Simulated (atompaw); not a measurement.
# How hard is this cerium PAW (atompaw) potential?

```json
{"Element": "Ce (Z = 58)", "Generator": "atompaw 4.2.0.5", "Type": "PAW", "Functional": "LDA (PW92)", "Relativity": "scalar-relativistic", "Frozen core": "[Kr]", "Valence charge": "22", "Reference configuration": "4d10 4f1 5s2 5p6 5d0 6s0 6p0 (charge +3)", "Partial waves": "5s (bound): rc 2.50 bohr; 6s (bound, empty): rc 3.00 bohr; 5p (bound): rc 2.00 bohr; 6p (bound, empty): rc 2.85 bohr; 4d (bound): rc 1.35 bohr; 5d (bound, empty): rc 3.00 bohr; 4f (bound): rc 1.30 bohr; 4f channel at -1.7 Ry: rc 1.30 bohr", "Local potential": "troulliermartins scheme with l = 4 at 0 Ry, radius 2.65 bohr", "Core correction": "smooth core density matched at 2.45 bohr", "Augmentation charge": "sinc compensation charge, radius 2.55 bohr; PAW radius 3.00 bohr; waves and projectors: custom rrkj gramschmidtortho"}
```

The pseudo-atom Hamiltonian at the reference potential is diagonalised in spherical Bessel functions j_l(qr) that vanish at 20 bohr, with q² up to the cutoff. All-electron valence levels (Ry): 5s -4.6971, 6s -1.5205, 5p -3.3880, 6p -1.1730, 4d -9.8529, 5d -1.7494, 4f -2.1304.

**Question.** How do the lowest levels (Ry) of each channel move with the cutoff, and are there ghosts?

**Answer.**

```json
{"cutoff (Ry)": "8", "s #1": "-4.6950", "s #2": "-1.5203", "s #3": "-0.7255", "p #1": "-3.3391", "p #2": "-1.0793", "p #3": "-0.5633", "d #1": "-1.7374", "d #2": "-0.7314", "d #3": "-0.4304", "f #1": "-0.7435", "Σ f·Δε (mRy)": "82839.6"}
{"cutoff (Ry)": "21", "s #1": "-4.6970", "s #2": "-1.5206", "s #3": "-0.7274", "p #1": "-3.3878", "p #2": "-1.1725", "p #3": "-0.5998", "d #1": "-4.4726", "d #2": "-1.7493", "d #3": "-0.7361", "f #1": "-0.8599", "Σ f·Δε (mRy)": "55075.3"}
{"cutoff (Ry)": "40", "s #1": "-4.6971", "s #2": "-1.5206", "s #3": "-0.7274", "p #1": "-3.3880", "p #2": "-1.1730", "p #3": "-0.6000", "d #1": "-9.7001", "d #2": "-1.7494", "d #3": "-0.7366", "f #1": "-1.6245", "Σ f·Δε (mRy)": "2033.8"}
{"cutoff (Ry)": "70", "s #1": "-4.6971", "s #2": "-1.5206", "s #3": "-0.7274", "p #1": "-3.3881", "p #2": "-1.1730", "p #3": "-0.6000", "d #1": "-9.8508", "d #2": "-1.7494", "d #3": "-0.7366", "f #1": "-2.1204", "Σ f·Δε (mRy)": "31.0"}
{"cutoff (Ry)": "110", "s #1": "-4.6971", "s #2": "-1.5206", "s #3": "-0.7274", "p #1": "-3.3881", "p #2": "-1.1731", "p #3": "-0.6000", "d #1": "-9.8527", "d #2": "-1.7494", "d #3": "-0.7366", "f #1": "-2.1296", "Σ f·Δε (mRy)": "2.9"}
{"cutoff (Ry)": "200", "s #1": "-4.6971", "s #2": "-1.5206", "s #3": "-0.7274", "p #1": "-3.3881", "p #2": "-1.1731", "p #3": "-0.6000", "d #1": "-9.8528", "d #2": "-1.7494", "d #3": "-0.7366", "f #1": "-2.1304", "Σ f·Δε (mRy)": "0.2"}
{"cutoff (Ry)": "400", "s #1": "-4.6971", "s #2": "-1.5206", "s #3": "-0.7274", "p #1": "-3.3881", "p #2": "-1.1731", "p #3": "-0.6000", "d #1": "-9.8529", "d #2": "-1.7494", "d #3": "-0.7366", "f #1": "-2.1304", "Σ f·Δε (mRy)": "0.0"}
```

Result: no extra level below or beside the all-electron valence levels (s, p, d, f tested); 10 mRy is reached at 90 Ry and 1 mRy at 160 Ry.

The atompaw run behind this needed 22 s on one thread (processor not recorded). The command was `atompaw < Ce.input > Ce.log`.
